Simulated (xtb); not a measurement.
The xtb input:
```
$ xtb coord --gfn 2 --chrg 1 --uhf 1 --json

# file coord
$coord
     -0.0828307779       1.9303279865       0.0277613618  o
     -1.8268383069       2.6494557043       0.0095131648  h
      0.1464402631      -1.0642399718      -0.0136237726  cl
$end
```

Problem. Give the total energy at the level GFN2-xTB (xtb).

Solution. -8.4771 Eh

Problem. Predict the partial charges in atom order from GFN2-xTB.

Solution. O1 -0.05, H2 0.46, Cl3 0.59
